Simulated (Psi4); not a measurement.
Psi4 was given this input:
```
memory 2 GB

molecule mol {
0 1
N    -1.090199    0.195504    0.263220
C     0.048134   -0.049398    0.013786
O     1.145452   -0.105508   -0.338827
H    -1.821018   -0.228081    0.785354
}

set {
  basis 3-21g
  reference rhf
}

energy('dlpno-mp2')
print_variables()
```

Give the total energy at the level Psi4 with DLPNO-MP2/3-21G.

-167.1390 Eh

Predict the nuclear repulsion energy from DLPNO-MP2/3-21G.

59.9963 Eh

What is the computed number of basis functions (DLPNO-MP2/3-21G)?

29

What MP2 correlation energy does DLPNO-MP2/3-21G give?

-0.3301 Eh
